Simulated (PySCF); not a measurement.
SiGeBH5ClO3F

SiGeBH5ClO3F is a molecule drawn to mimic a surface site (built as: Si site whose three back bonds go to GeH3, F, OB(OH)2; end group Cl), neutral, singlet. The structure, one conformer, was relaxed in the gas phase by PBE0-D3(BJ)/def2-SVP. No frequency run checks that it is a minimum.

SMILES: OB(O)O[Si](F)(Cl)[GeH3]

```xyz
13

Si    0.725   -0.066   -1.214
Ge    0.966    1.934    0.024
F     2.180   -0.729   -1.455
O    -0.199   -1.249   -0.528
B    -0.959   -1.293    0.612
O    -1.633   -2.422    0.951
O    -1.029   -0.185    1.401
Cl   -0.065    0.317   -3.074
H    -0.386    2.649    0.132
H     1.538    1.638    1.418
H     1.953    2.833   -0.746
H    -1.497   -3.125    0.308
H    -1.582   -0.321    2.177
```
Atoms count from 1 in this order.

Shieldings: GIAO PBE0/pcSseg-1. Shifts are against computed references at the same level: H TMS (σ 31.27 ppm), Si TMS (σ 352.0 ppm). Core levels by delta-SCF with SCAN, pcX-2 on the ionised atom and pcseg-1 elsewhere, spin-free X2C (2p3/2 is the spin-free 2p value less a third of a first-order spin-orbit splitting); from the vacuum level, for chosen atoms.

Q: Give the shieldings and core levels atom by atom.

A: 
```csv
atoms,bonded to,σ (ppm),δ (ppm),core level (eV)
Si1,1 Cl + 1 F + 1 Ge + 1 O,353.7,-1.8,2p3/2 108.91
Ge2,1 Si + 3 H,1665.2,-,-
F3,1 Si,284.3,-,1s 692.44
O4,1 B + 1 Si,195.5,-,1s 538.80
B5,3 O,83.2,-,1s 198.87
O6,1 B + 1 H,244.3,-,-
O7,1 B + 1 H,246.7,-,-
Cl8,1 Si,818.8,-,2p3/2 206.07
H9 H10 H11,1 Ge,27.61,3.66,-
H12,1 O,27.97,3.30,-
H13,1 O,28.03,3.24,-
```

Values are those of this one static structure, with the three H of a rotating XH3 group averaged; atoms that internal rotation interchanges would show their mean in an NMR spectrum.

Q: By CAM-B3LYP/def2-SVPD (TDDFT singlets, Tamm-Dancoff triplets, ionisation by delta-SCF), where does absorption start, and what does vertical ionisation take?

A: The lowest singlet lies at 7.57 eV (f 0.115), the strongest of the first 6 at 7.63 eV (f 0.182), the lowest triplet at 6.62 eV; vertical ionisation takes 10.64 eV.

Shieldings and excitations lack spin-orbit coupling, which matters at and next to atoms heavier than Zn.

The 3 runs behind this took 11 min in all, one thread each of Arm Neoverse V1 on a shared host, launched as `OMP_NUM_THREADS=1 python cluster_run.py task.json out`.
